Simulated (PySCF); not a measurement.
## TDDFT excited states: C5H16BNSi2

Compound: C5H16BNSi2.
SMILES: `[SiH3]N([SiH3])[C@@H]1CBCCC1`

The calculation used TDDFT CAM-B3LYP/def2-SVPD, vertical, gas phase, core orbitals frozen in the response (PySCF 2.14.0, density-fitted response routines). Isolated species at its PBE0-D3(BJ)/def2-SVP geometry (one conformer only).

**Question.** List the vertical singlet excitations with oscillator strengths and describe the spectrum.

**Answer.** 

```tsv
state	E (eV)	E (kJ/mol)	λ (nm)	f	main configurations (H = HOMO, L = LUMO)
S1	5.61	542	220.9	0.0027	H→L (70%), H-2→L (19%)
S2	5.94	573	208.6	0.0017	H-1→L (82%)
S3	6.17	595	201.1	0.0019	H→L+2 (69%), H→L+1 (16%)
S4	6.60	637	187.9	0.024	H→L+1 (34%), H→L+2 (21%), H-2→L (16%)
S5	6.64	641	186.7	0.0061	H-2→L (37%), H→L+1 (19%), H→L (13%)
S6	6.96	672	178.1	0.0033	H→L+5 (26%), H→L+6 (16%), H→L+1 (15%)
S7	7.04	679	176.1	0.0035	H→L+7 (35%), H→L+6 (30%), H→L+4 (16%)
S8	7.29	703	170.1	0.0011	H→L+4 (68%), H→L+3 (13%)
S9	7.33	707	169.1	0.0043	H→L+8 (38%), H→L+6 (26%)
S10	7.61	734	163.0	0.0033	H→L+3 (44%), H→L+8 (26%)
```

Triplets (Tamm–Dancoff): T1 5.30 eV, H→L (44%), H-2→L (30%), H-1→L (13%); T2 5.45 eV, H-1→L (70%); T3 5.88 eV, H→L+2 (79%); T4 6.34 eV, H→L (40%), H-2→L (26%), H→L+1 (10%).

The lowest singlet comes at 221 nm (542 kJ/mol) in the ultraviolet; it is very weak; its leading configuration is HOMO→LUMO (70%). The strongest level in the table is S4 at 6.60 eV (188 nm, f = 0.024). Löwdin shares by element: HOMO nitrogen 48%, silicon 16%, carbon 6% or more (atoms not listed hold the other 30%); LUMO boron 46%, carbon 23% or more, hydrogen 8% or more (atoms not listed hold the other 22%). Weighted by f, the mean energy of these states is 6.70 eV. Of the 10 states listed, 1 reaches f = 0.01 and none stays under 0.0005. Orbital energies (eV): HOMO-3 -10.38, HOMO-2 -10.04, HOMO-1 -9.75, HOMO -8.16, LUMO 0.22, LUMO+1 0.96, LUMO+2 1.29. All these states lie below the vertical ionisation energy of 8.59 eV (ΔSCF). Only the lowest 10 singlets were computed, as vertical energies without vibronic structure.


Time and hardware: the TDDFT CAM-B3LYP/def2-SVPD run behind this (25 atoms in its input) needed 4.3 min of wall time on one thread of Arm Neoverse V1, with a peak memory of 1.8 GiB. The host was shared with other jobs, which can slow a run.
